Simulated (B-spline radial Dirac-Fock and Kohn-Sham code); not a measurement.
## Elastic scattering of 20 keV electrons by the At atom

Model: relativistic (Dirac) partial waves in the static field of the Dirac-Fock atom with Furness-McCarthy exchange, without polarisation or absorption potentials. Program: a radial finite-basis atomic code.

| θ (°) | dσ/dΩ (Å²/sr) | Sherman function |
| --- | --- | --- |
| 0 | 129 | 0.000 |
| 1 | 85.8 | 0.000 |
| 2 | 36.0 | 0.000 |
| 3 | 15.1 | 0.000 |
| 5 | 3.97 | 0.000 |
| 7 | 1.49 | 0.001 |
| 10 | 0.518 | 0.001 |
| 15 | 0.151 | 0.000 |
| 20 | 0.0653 | -0.004 |
| 25 | 0.0346 | -0.010 |
| 30 | 0.0201 | -0.013 |
| 40 | 0.00827 | 0.005 |
| 50 | 0.00411 | 0.059 |
| 60 | 0.00234 | 0.117 |
| 70 | 0.00150 | 0.127 |
| 80 | 0.00107 | 0.055 |
| 90 | 0.000849 | -0.082 |
| 100 | 0.000750 | -0.225 |
| 110 | 0.000723 | -0.318 |
| 120 | 0.000736 | -0.345 |
| 130 | 0.000769 | -0.322 |
| 140 | 0.000811 | -0.271 |
| 150 | 0.000850 | -0.207 |
| 160 | 0.000883 | -0.138 |
| 170 | 0.000903 | -0.069 |
| 180 | 0.000910 | 0.000 |

The total elastic cross section is 0.673 Å², the first transport cross section 0.0184 Å² and the second, weighted with (3/2) sin²θ, 0.0325 Å². The mean deflection is ⟨1 − cos θ⟩ = 0.0274, and 0.73 % of the collisions scatter beyond 90°.

On this grid of angles the cross section has a minimum near 110°.

Phase shifts modulo π (rad) for κ = −1 to −5: 0.000, 1.530, 0.503, -0.208, -0.718.

Values without a named source are computed, but for edge energies of neutral atoms, which are taken from tables.
